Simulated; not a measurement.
Reactions of CH$_{7}$FSi$_{2}$ (`C[SiH2][SiH2]F`).

Isolated molecules relaxed with PBE0-D4/def2-TZVP; ΔE leaves out vibrations. CCSD(T)/CBS is the MP2 limit (def2-TZVPP, def2-QZVPP) plus CCSD(T) − MP2 in def2-TZVPP, frozen cores. This one scheme is used for every species, atoms too. DFT in def2-TZVPP. Open shells (•) are unrestricted, without spin–orbit coupling. Spin–orbit coupling would lower the free atoms: a little for C, F, Si. Elements past krypton have def2 core potentials. Bonds to Ge, Se, Sn are less sure, by a few kJ/mol each and by 10 to 20 or more in all where they break to atoms, as the def2 sets lack core-valence functions. Scalar relativity is left out up to krypton. One conformer a species, not always the lowest.

```csv
reaction,r2SCAN-D4 (kJ/mol)
`C[SiH2][SiH2]F` + `FC1[SiH2][Se]1` → `C[SiH](F)[SiH2]F` + `C1[SiH2][Se]1`,-222
`C[SiH2][SiH2]F` + H–F → `F[SiH2][SiH2]F` + CH₄,-127
`C[SiH2][SiH2]F` → C• + F• + 7 H• + 2 Si•,3740
`C[SiH2][SiH2]F` + `O[SiH2][SiH3]` → `F[SiH2]O[SiH2][SiH3]` + `C[SiH3]`,-135
`C[SiH2][SiH2]F` → `C[SiH2]`• + `F[SiH2]`•,312
`C[SiH2][SiH2]F` + HCl → `F[SiH2]Cl` + `C[SiH3]`,-113
`C[SiH2][SiH2]F` + H₂S → `F[SiH2][SiH2]S` + CH₄,-67
`C[SiH2][SiH2]F` + `NC[CH2][GeH3]` → `NCC[SiH2]F` + `C[SiH2][GeH3]`,-46
`C[SiH2][SiH2]F` + HCl → `C[SiH2][SiH2]Cl` + H–F,28
`C[SiH2][SiH2]F` + `C[O][SnH]([OH])[Cl]` → `CO[SiH2]C` + `[OH][SnH]([Cl])[SiH2]F`,-90
```

(1) Give the CCSD(T)/CBS values in the same order. (Best estimate.)

Largest T1 diagnostic: 0.014, for `F[SiH2]`•.

## Answers

(1) Computed: -235, -122, 3749, -142, 340, -114, -64, -42, 24, -89 kJ/mol.

Wall times of runs on species here (2 to 13 atoms): PBE0-D4/def2-TZVPP single point (23 runs), 0.15 to 8.5 s each; PBE0-D4/def2-TZVP vibrational analysis (18 runs), 1.2 s to 7.8 min each. They ran on 2 to 4 threads of various AMD EPYC, Arm Neoverse and Intel Xeon processors (where recorded). Some hosts were shared, so the times are rough. The program was a development build.
